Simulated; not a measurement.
C3H9ITi⁻, that is TiIMe3 with one electron more, relaxed as a doublet with UKS PBE-D4/def2-SVPD, starting from the PBE-D4/def2-SVP geometry of the neutral singlet. Force threshold 0.02 eV/Å.

In the def2 sets I takes a core potential; there is no spin–orbit coupling. The highest occupied level of the relaxed charge -1 doublet lies above zero (up to 1.37 eV). By energy differences its removal costs 1.44 eV (each at its own geometry, to the charge 0 singlet, at PBE0-D4/def2-TZVPD). The relaxation made no stability test and no search for a lower SCF solution. No other spin state of charge -1 was run.

Start:

Cartesian coordinates in Å:
```
Ti -0.442 -0.256 0.211
I -2.515 -1.458 1.203
C -0.986 1.283 -1.034
H -1.636 0.902 -1.851
H -0.063 1.727 -1.469
H -1.535 2.059 -0.457
C 0.725 -1.544 -0.881
H 1.083 -2.374 -0.235
H 1.597 -0.977 -1.277
H 0.138 -1.962 -1.728
C 0.744 0.541 1.685
H 1.138 -0.270 2.335
H 0.160 1.257 2.301
H 1.593 1.073 1.199
```

(1) Estimate the energy that the relaxation releases and the steps that it takes.

(2) Does the start keep its bonding?

(3) Predict the relaxed structure.

Results:

(1) 0.31 eV, in 6 steps; 43 s on 4 threads of Intel Xeon on a shared host. No frequencies were taken in this run, so the end may be a saddle point.

(2) By distances, no bond broke or formed. The bond that changes most is Ti1–I2, from 2.59 to 2.77 Å (atoms count from 1).

(3) 
```xyz
14

Ti   -0.468   -0.269    0.224
I    -2.685   -1.542    1.282
C    -1.087    1.321   -1.058
H    -1.650    1.021   -1.972
H    -0.103    1.730   -1.396
H    -1.641    2.155   -0.571
C     0.796   -1.584   -0.878
H     1.169   -2.482   -0.337
H     1.664   -1.082   -1.365
H     0.118   -1.942   -1.692
C     0.826    0.523    1.719
H     1.198   -0.194    2.484
H     0.165    1.257    2.242
H     1.698    1.088    1.316
```
Bond lengths: 3 × C–Ti 2.13 Å; 1 × I–Ti 2.77 Å; 9 × C–H 1.11 to 1.12 Å.
